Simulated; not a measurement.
Results of a calculation; reference values are marked as such.
Valence configurations of Pu IV (all share [Rn]). Level of theory: scalar-relativistic Kohn-Sham, PBE, spin-polarised, spherical densities, point nucleus; open shells are filled with parallel spins first (spin-orbit coupling, left out, can overturn this in heavy ions) (a radial shooting solver on a logarithmic mesh with Libxc functionals). Energies are relative to 5f5; eigenvalues in eV for spin up.

valence          E (eV)  moment (Bohr magnetons)    e(5f)    e(6d)    e(7p)    e(7s)
5f5               0.000                        5  -29.493        -        -        -
5f4.5 7s0.5       3.752                        5  -32.302        -        -  -23.960
5f4.5 7p0.5       6.987                        5  -32.953        -  -17.862        -
5f4 6d1           7.381                        5  -33.310  -24.894        -        -
5f4 7s1           8.410                        5  -35.196        -        -  -25.023
5f4 7p1          15.149                        5  -36.489        -  -19.041        -
5f3 7s2          21.680                        3  -41.173        -        -  -26.452
5f2.5 6d2 7s0.5  23.683                        5  -40.239  -27.970        -  -25.928
5f3 7s1 7p1      27.909                        5  -42.468        -  -20.468  -27.781
5f2 7s1 7p2      52.698                        5  -49.922        -  -22.408  -30.294

NIST lists [Rn] 5f5 as the ground configuration; this level of theory agrees among the configurations tried. The energies are those of spherical high-spin densities, not of single terms.

Time and hardware: 10 timed runs behind this took 0.38 to 0.42 s of wall time each (median 0.4 s), on one thread (processor not recorded).
